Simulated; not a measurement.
Start from `[CH3][In]([F])[SiH3]` and change one element to get `[CH3][Ga]([F])[SiH3]`.

PBE0-D4/def2-TZVP geometries, multiplicity 1.

Elements past krypton have def2 core potentials. Scalar relativity is left out up to krypton.

| property | `[CH3][In]([F])[SiH3]` |
| --- | --- |
| HOMO–LUMO gap (PBE0/def2-TZVPP) / eV | 5.81 |
| LUMO energy (PBE0/def2-TZVPP) / eV | -1.72 |
| LUMO energy (PBE/def2-TZVPP) / eV | -2.42 |
| HOMO energy (PBE/def2-TZVPP) / eV | -6.40 |
| HOMO energy (B3LYP/def2-TZVPP) / eV | -7.31 |
| HOMO–LUMO gap (PBE/def2-TZVPP) / eV | 3.98 |

Problem. Give the same properties after the change, and the shifts. (An estimate is asked.)

Solution. The calculation gave: 
```tsv
property	`[CH3][Ga]([F])[SiH3]`	shift
HOMO–LUMO gap (PBE0/def2-TZVPP) / eV	6.16	0.35
LUMO energy (PBE0/def2-TZVPP) / eV	-1.53	0.19
LUMO energy (PBE/def2-TZVPP) / eV	-2.29	0.13
HOMO energy (PBE/def2-TZVPP) / eV	-6.53	-0.13
HOMO energy (B3LYP/def2-TZVPP) / eV	-7.47	-0.16
HOMO–LUMO gap (PBE/def2-TZVPP) / eV	4.23	0.25
```

With PBE0 the HOMO falls by 0.17 eV and the LUMO rises by 0.19 eV, so the gap widens by about 0.36 eV. PBE moves the HOMO by -0.13 eV and ωB97M-V by -0.19 eV.

B3LYP here is the variant with VWN-RPA as its local correlation; programs differ in this.

Positive LUMOs are unbound, so they and the gaps depend on the basis.

Wall times of runs on species here (10 atoms): PBE0-D4/def2-TZVPP single point (2 runs), 1.6 to 3.2 s each; B97M-V/def2-TZVPP single point (2 runs), 3.6 to 9.5 s each; wB97M-V/def2-TZVPP single point (2 runs), 5.5 to 12 s each; PBE0-D4/def2-TZVP relaxation (2 runs), 19 to 34 s each; PBE0-D4/def2-TZVP vibrational analysis (2 runs), 67 s to 2.2 min each. They ran on 4 threads (processor not recorded). The program was a development build.
